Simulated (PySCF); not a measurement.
Order these species by their calculated properties.

All species are isolated and taken at one optimised geometry, non-relativistic unless stated. Electronic properties by PySCF.

The conformers computed, where there is a choice (atom-mapped SMILES and torsion angles):
- `[CH3:1][CH2:2][SiH2:3][CH2:4][CH3:5]`: C1–C2–Si3–C4 -176°, C2–Si3–C4–C5 70°
- `[O:1]=[CH:2][CH:3]([F:4])[F:5]`: O1–C2–C3–F4 -122°
- `[CH:1]#[C:2][SiH2:3][O:4][SiH2:5][NH:6][CH3:7]`: C2–Si3–O4–Si5 -112°, Si3–O4–Si5–N6 -86°, O4–Si5–N6–C7 -178°
- `[CH3:1][N:2]([CH3:3])[SiH2:4][SiH2:5][SiH3:6]`: C1–N2–Si4–Si5 -74°, N2–Si4–Si5–Si6 18°
- `[CH3:1][SiH2:2][N:3]([SiH3:4])[SiH2:5][CH3:6]`: C1–Si2–N3–Si4 -173°, Si2–N3–Si5–C6 177°
- `[CH3:1][NH:2][SiH2:3][CH:4]([SiH3:5])[SiH3:6]`: C1–N2–Si3–C4 177°, N2–Si3–C4–Si5 -179°
- `[CH3:1][Si@@:2]([NH2:3])([SiH3:4])[CH2:5][SiH3:6]`: C1–Si2–C5–Si6 -61°, H–N3–Si2–C1 -170°, H–N3–Si2–C1 52°
- `[CH3:1][CH2:2][SiH2:3][N:4]([SiH3:5])[SiH3:6]`: C1–C2–Si3–N4 -55°, C2–Si3–N4–Si5 -51°

(1) Rank by smallest rotational constant, lowest first (GFN2-xTB).
A. `CC[SiH2]CC`
B. `C#C[SiH2]O[SiH2]NC`
C. `O=CC(F)F`
D. `C#Cc1cnsc1`

(2) By how much do the two ends of that ranking differ?

(3) Rank by lowest singlet excitation, lowest first (TDDFT wB97X-D/def2-SVPD at GFN2-xTB geometries).
A. `CN[SiH2]C([SiH3])[SiH3]`
B. `C[Si](C)(C)C`
C. `C[SiH2]N([SiH3])[SiH2]C`
D. `CN(C)[SiH2][SiH2][SiH3]`

(4) Rank by HOMO–LUMO gap, highest first (wB97X-D/def2-SVPD at GFN2-xTB geometries).
A. `C[Si](C)(C)C`
B. `CN(C)[SiH2][SiH2][SiH3]`
C. `CN[SiH2]C([SiH3])[SiH3]`
D. `C[SiH2]N([SiH3])[SiH2]C`

(5) By how much do the two ends of that ranking differ?

(6) Rank by HOMO energy, lowest first (wB97X-D/def2-SVPD at GFN2-xTB geometries).
A. `CN(C)[SiH2][SiH2][SiH3]`
B. `C[Si](C)(C)C`
C. `C[SiH2]N([SiH3])[SiH2]C`
D. `CN[SiH2]C([SiH3])[SiH3]`
E. `[SiH3][Si@](C)(C[SiH3])N`
F. `CC[SiH2]N([SiH3])[SiH3]`

(7) Give the two extremes of that set in hartree.

(8) Rank by static isotropic polarisability, lowest first (wB97X-D/def2-SVPD at GFN2-xTB geometries).
A. `C[Si@@](N)([SiH3])C[SiH3]`
B. `C[Si](C)(C)C`
C. `CN[SiH2]C([SiH3])[SiH3]`
D. `CN(C)[SiH2][SiH2][SiH3]`

(9) Give the two extremes of that set as polarisability volumes in Å³.

(10) Rank by lowest triplet excitation (Tamm–Dancoff), lowest first (TDA wB97X-D/def2-SVPD at GFN2-xTB geometries).
A. `CN[SiH2]C([SiH3])[SiH3]`
B. `C[SiH2]N([SiH3])[SiH2]C`
C. `C[Si@@](N)([SiH3])C[SiH3]`
D. `C[Si](C)(C)C`
E. `CN(C)[SiH2][SiH2][SiH3]`

## Answers

(1) B (0.618 GHz), D (1.260 GHz), A (1.617 GHz), C (2.985 GHz).

(2) By 2.367 GHz, between `O=CC(F)F` and `C#C[SiH2]O[SiH2]NC`.

(3) D (4.95 eV), A (6.11 eV), C (6.40 eV), B (8.30 eV).

(4) A (12.35 eV), D (10.92 eV), C (10.55 eV), B (9.13 eV).

(5) By 3.22 eV, between `C[Si](C)(C)C` and `CN(C)[SiH2][SiH2][SiH3]`.

(6) B (-10.20 eV), F (-9.25 eV), C (-9.04 eV), E (-8.83 eV), D (-8.68 eV), A (-8.04 eV).

(7) `C[Si](C)(C)C`: -0.375 Eh; `CN(C)[SiH2][SiH2][SiH3]`: -0.295 Eh.

(8) B (76.0 au), C (112.3 au), A (115.8 au), D (119.5 au).

(9) `C[Si](C)(C)C`: 11.27 Å³; `CN(C)[SiH2][SiH2][SiH3]`: 17.71 Å³.

(10) E (4.64 eV), C (5.63 eV), A (5.94 eV), B (6.17 eV), D (8.14 eV).

Note: wB97X-D ran without an empirical dispersion term, which enters the total energy and its gradient alone.

Time and hardware: 10 timed runs behind this (inputs of 7 to 19 atoms) took 7.3 s to 3.5 min of wall time each (median 84 s), on one thread of Arm Neoverse N1 or Intel Xeon at 2.5 GHz (where recorded). Some hosts were shared, so the times are rough.
